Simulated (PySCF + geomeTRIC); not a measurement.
Species: C₃H₈Si, SMILES `C[C@@H]1C[SiH2]1` (charge 0, multiplicity 1).

Give a relaxed geometry from PBE0-D3(BJ)/def2-TZVP run with PySCF + geomeTRIC.

the end point of this relaxation (outside a Z-matrix the atoms follow the SMILES, hydrogens last).
Cartesian coordinates (Å) in one orientation:
```xyz
12

C      1.352    -0.719    -0.051
C      0.131    -0.256    -0.805
C     -0.329     1.202    -0.600
Si    -1.531    -0.072    -0.006
H      2.265    -0.281    -0.470
H      1.452    -1.806    -0.083
H      1.303    -0.425     1.001
H      0.115    -0.567    -1.848
H     -0.550     1.779    -1.491
H      0.229     1.768     0.141
H     -1.650    -0.309     1.449
H     -2.766    -0.330    -0.778
```
